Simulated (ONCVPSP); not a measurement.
## PBE ONCV dataset for ruthenium (Ru), fully relativistic all-electron reference.

Ru, optimised norm-conserving Vanderbilt (ONCV), made with ONCVPSP 4.0.1 (PBE, fully relativistic). Core [Ar] 3d10, reference 4s2 4p6 4d7 5s0.5 5p0.5. Waves: 4s+5s: rc 1.95 bohr, ncon 4, nbas 7, qcut 4.9 1/bohr, 2 projectors; 4p+5p: rc 2.00 bohr, ncon 5, nbas 9, qcut 8.4 1/bohr, 2 projectors; 4d: rc 2.30 bohr, ncon 3, nbas 8, qcut 8.3 1/bohr, 1 projector; f scattering state at 0.03 Ha: rc 2.05 bohr, ncon 4, nbas 8, qcut 5.6 1/bohr, 1 projector. Local part: polynomial inside 1.55 bohr (lpopt 1, dvloc0 0 Ha). Core correction: Teter function fitted to the true core (icmod 2), fcfact 0.45.

Open shells are filled in proportion to 2j + 1.

(1) Estimate the cutoffs (Ha) at which the residual kinetic energy of the hardest occupied pseudo-wave falls to 1 and 0.1 mHa per electron.

(2) What does a ghost test show?

(3) Which valence shell sets the plane-wave cutoff?

Results:

(1) 19 Ha and 23 Ha.

(2) No bound ghost flagged; no localised positive-energy state flagged.

(3) 4d: 19 Ha for 1 mHa per electron, against 15 Ha for 4p.

Its largest configuration-test error is -1.7 meV (4s2 4p6 4d8 5s0 5p0). 1 of 4 tests not solved or not reliable.

The ONCVPSP run behind this needed 15 s of wall time on one thread (processor not recorded).
